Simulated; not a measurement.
Task: All-electron atom: Md II in [Rn] 5f13 7s1. Calculated with a radial shooting solver on a logarithmic mesh with Libxc functionals: scalar-relativistic Kohn-Sham, MS2 meta-GGA, spin-polarised, spherical densities, finite nucleus; open shells are filled with parallel spins first (spin-orbit coupling, left out, can overturn this in heavy ions); meta-GGA in the generalised Kohn-Sham scheme; Fermi nuclear charge, rms radius 5.89 fm (estimated from 0.836 A^(1/3) + 0.57 fm). Some entries of the table are withheld. Estimate them.

| orbital | occ. | eigenvalue (Ry) | <r^2> (bohr^2) |
|---|---|---|---|
| 1s up | 1 | -10752.62 | 0.0001987 |
| 1s down | 1 | -10752.62 | 0.0001987 |
| 2s up | 1 | -2087.816 | 0.002928 |
| 2s down | 1 | -2087.815 | 0.002928 |
| 2p up | 3 | -1669.650 | 0.002774 |
| 2p down | 3 | -1669.649 | 0.002774 |
| 3s up | 1 | -543.0170 | 0.01880 |
| 3s down | 1 | -543.0092 | 0.01880 |
| 3p up | 3 | -429.2150 | 0.02105 |
| 3p down | 3 | -429.2054 | 0.02104 |
| 3d up | 5 | -344.4192 | 0.01771 |
| 3d down | 5 | -344.4105 | 0.01771 |
| 4s up | 1 | -146.0874 | 0.08508 |
| 4s down | 1 | -146.0824 | 0.08508 |
| 4p up | 3 | -109.0296 | 0.1021 |
| 4p down | 3 | -109.0253 | 0.1021 |
| 4d up | 5 | -76.62324 | 0.1105 |
| 4d down | 5 | -76.61672 | 0.1104 |
| 4f up | 7 | -44.13249 | 0.1041 |
| 4f down | 7 | -44.12097 | 0.1041 |
| 5s up | 1 | -33.94054 | 0.3463 |
| 5s down | 1 | -33.90729 | 0.3461 |
| 5p up | 3 | -22.09471 | 0.4482 |
| 5p down | 3 | -22.05363 | 0.4480 |
| 5d up | 5 | -10.97105 | 0.6036 |
| 5d down | 5 | -10.92416 | 0.6034 |
| 6s up | 1 | -5.05006 | 1.698 |
| 6s down | 1 | -5.01046 | 1.698 |
| 6p up | 3 | (1) | 2.845 |
| 6p down | 3 | (2) | 2.825 |
| 5f up | 7 | (3) | 1.467 |
| 5f down | 6 | (4) | 1.462 |
| 7s up | 1 | -0.73674 | 13.22 |
| 7s down | 0 | -0.65465 | 13.02 |

Result: 
(1) 6p up eigenvalue (Ry): -2.38855
(2) 6p down eigenvalue (Ry): -2.35020
(3) 5f up eigenvalue (Ry): -0.92726
(4) 5f down eigenvalue (Ry): -0.88053

Cost: the run behind this took 0.18 s (wall time) on one thread (processor not recorded).
